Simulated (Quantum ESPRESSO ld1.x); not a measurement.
Input (ld1.x (Quantum ESPRESSO 7.5)):

```
 &input
    atom='U',
    iswitch=1,
    rel=1,
    lsd=1,
    dft='PZ',
    config='[Kr] 4d10 4f8',
    verbosity='high',
    prefix='ld1',
    max_out_wfc=37,
    file_charge='ld1.rho',
 /
```

Command: `OMP_NUM_THREADS=1 ld1.x < ld1.in > ld1.out`

Output:

```
     Program LD1 v.7.5 starts

     --------------------------- All-electron run ----------------------------

     scalar relativistic calculation

     atomic number is 92.00
     dft =PZ   lsd =1 sic =0 latt =0  beta=0.20 tr2=1.0E-14
     Exchange-correlation= PZ
                           (   1   1   0   0   0   0   0)
     mesh =2141 r(mesh) =  99.30654 a.u. xmin = -8.00 dx = 0.00800
     1 Ry =  13.60569312 eV, c = 137.03599908

     n l     nl                  e(Ry)          e(Ha)          e(eV)
     1 0     1S 1( 1.00)   -8632.646537387   -4316.323268694-117453.1396270
     2 0     2S 1( 1.00)   -1698.780082773    -849.390041386 -23113.0804897
     2 1     2P 1( 3.00)   -1428.617842119    -714.308921060 -19437.3359499
     3 0     3S 1( 1.00)    -505.331481540    -252.665740770  -6875.3850632
     3 1     3P 1( 3.00)    -430.235711431    -215.117855716  -5853.6550603
     4 0     4S 1( 1.00)    -198.505161917     -99.252580958  -2700.8003164
     4 1     4P 1( 3.00)    -172.854528690     -86.427264345  -2351.8056723
     3 2     3D 1( 5.00)    -365.614503977    -182.807251989  -4974.4387424
     4 2     4D 1( 5.00)    -147.804119877     -73.902059939  -2010.9774974
     4 3     4F 1( 7.00)    -122.573529452     -61.286764726  -1667.6978267
     1 0     1S 2( 1.00)   -8632.648154687   -4316.324077344-117453.1616315
     2 0     2S 2( 1.00)   -1698.740124627    -849.370062313 -23112.5368314
     2 1     2P 2( 3.00)   -1428.582394687    -714.291197343 -19436.8536630
     3 0     3S 2( 1.00)    -504.688775362    -252.344387681  -6866.6406002
     3 1     3P 2( 3.00)    -429.561947162    -214.780973581  -5844.4880304
     4 0     4S 2( 1.00)    -197.613865854     -98.806932927  -2688.6736157
     4 1     4P 2( 3.00)    -172.024414469     -86.012207234  -2340.5113929
     3 2     3D 2( 5.00)    -365.079456214    -182.539728107  -4967.1590468
     4 2     4D 2( 5.00)    -146.985306195     -73.492653097  -1999.8369697
     4 3     4F 2( 1.00)    -121.631146482     -60.815573241  -1654.8760532

     final scf error:  1.6E-15 reached in  35 iterations

     Etot =  -54331.566000 Ry,  -27165.783000 Ha, -739218.613890 eV
     Total magnetization:    6.00 Bohr mag.

     Ekin =   64222.625505 Ry,   32111.312752 Ha,  873793.334172 eV
     Encl = -131986.167996 Ry,  -65993.083998 Ha,-1795763.298234 eV
     Eh   =   14233.744451 Ry,    7116.872225 Ha,  193659.958989 eV
     Exc  =    -801.767960 Ry,    -400.883980 Ha,  -10908.608817 eV

     normalization and overlap integrals

     s(1S/1S) =  1.000000  <r> =   0.0136  <r2> =    0.0003  r(max) =   0.0081
     s(1S/2S) = -0.054195
     s(1S/3S) = -0.023742
     s(1S/4S) = -0.012491
     s(2S/2S) =  1.000000  <r> =   0.0573  <r2> =    0.0039  r(max) =   0.0481
     s(2S/3S) = -0.015644
     s(2S/4S) = -0.007815
     s(2P/2P) =  1.000000  <r> =   0.0534  <r2> =    0.0035  r(max) =   0.0413
     s(2P/3P) = -0.011791
     s(2P/4P) = -0.005683
     s(3S/3S) =  1.000000  <r> =   0.1475  <r2> =    0.0249  r(max) =   0.1362
     s(3S/4S) = -0.005816
     s(3P/3P) =  1.000000  <r> =   0.1516  <r2> =    0.0267  r(max) =   0.1395
     s(3P/4P) = -0.004835
     s(4S/4S) =  1.000000  <r> =   0.3106  <r2> =    0.1087  r(max) =   0.2983
     s(4P/4P) =  1.000000  <r> =   0.3306  <r2> =    0.1237  r(max) =   0.3180
     s(3D/3D) =  1.000000  <r> =   0.1377  <r2> =    0.0221  r(max) =   0.1133
     s(3D/4D) = -0.003614
     s(4D/4D) =  1.000000  <r> =   0.3355  <r2> =    0.1289  r(max) =   0.3180
     s(4F/4F) =  1.000000  <r> =   0.3170  <r2> =    0.1149  r(max) =   0.2667
     s(1S/1S) =  1.000000  <r> =   0.0136  <r2> =    0.0003  r(max) =   0.0081
     s(1S/2S) = -0.054197
     s(1S/3S) = -0.023764
     s(1S/4S) = -0.012465
     s(2S/2S) =  1.000000  <r> =   0.0573  <r2> =    0.0039  r(max) =   0.0481
     s(2S/3S) = -0.015659
     s(2S/4S) = -0.007799
     s(2P/2P) =  1.000000  <r> =   0.0534  <r2> =    0.0035  r(max) =   0.0413
     s(2P/3P) = -0.011803
     s(2P/4P) = -0.005667
     s(3S/3S) =  1.000000  <r> =   0.1474  <r2> =    0.0249  r(max) =   0.1362
     s(3S/4S) = -0.005811
     s(3P/3P) =  1.000000  <r> =   0.1514  <r2> =    0.0266  r(max) =   0.1395
     s(3P/4P) = -0.004828
     s(4S/4S) =  1.000000  <r> =   0.3110  <r2> =    0.1089  r(max) =   0.3007
     s(4P/4P) =  1.000000  <r> =   0.3310  <r2> =    0.1241  r(max) =   0.3180
     s(3D/3D) =  1.000000  <r> =   0.1376  <r2> =    0.0221  r(max) =   0.1133
     s(3D/4D) = -0.003607
     s(4D/4D) =  1.000000  <r> =   0.3362  <r2> =    0.1294  r(max) =   0.3180
     s(4F/4F) =  1.000000  <r> =   0.3179  <r2> =    0.1157  r(max) =   0.2688

     ------------------------ End of All-electron run ------------------------
```

Run on one thread of a shared host, so times are rough (Intel(R) Xeon(R) Processor @ 2.60GHz): 0.83 s of CPU time, 0.87 s wall, 35 iterations on 2141 mesh points.
